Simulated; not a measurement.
Consider the ligand exchange at a B–O bond: `FBOCS` + `N=CO` → `O/C=N/BF` + `OCS`.

Program: an electronic-structure code. Geometries: PBE0-D4/def2-TZVP. ΔE: electronic, gas phase. CCSD(T)/CBS adds triple-zeta CCSD(T) − MP2 to the extrapolated MP2 energy (def2 sets, frozen cores). This one scheme is used for every species. DFT in def2-TZVPP. Each species was taken in one conformer, which may not be the lowest.

```csv
level,ΔE (kcal/mol)
r2SCAN-D4,14.8
LC-ωPBE,14.8
```

Problem. What does CCSD(T)/CBS give? (Estimate.)

Solution. The calculation gave: +16.1 kcal/mol. The listed levels differ from it by -1.3, -1.3 kcal/mol.

Problem. What do rigid-rotor, harmonic-oscillator terms from PBE0-D4/def2-TZVP frequencies (298.15 K, 1 bar) make of the CCSD(T)/CBS value? (Best estimate.)

Solution. The calculation gave: ΔZPE = -0.8 kcal/mol, ΔH = +15.6 kcal/mol, ΔS = 12 J/(mol·K), ΔG = +14.8 kcal/mol.

Largest T1 diagnostic among the species: 0.015.

From BLYP to BHLYP (50 % exact exchange), in def2-TZVPP and without D4, ΔE moves by +1.7 kcal/mol. At CCSD(T), def2-SVP lies +1.8 kcal/mol from the extrapolated value and def2-TZVPP +0.7 kcal/mol.

CCSD(T)/CBS has its own doubt, a few kJ/mol and more with outer-core shells, so smaller differences from it don't rank the levels.

Wall times of runs on species here (6 to 9 atoms): PBE0-D4/def2-TZVPP single point (4 runs), 0.85 to 6 s each; PBE0-D4/def2-TZVP vibrational analysis (4 runs), 23 s to 5.4 min each. They ran on 2 threads of various Arm Neoverse and Intel Xeon processors. The hosts were shared with other jobs. The program was a development build.
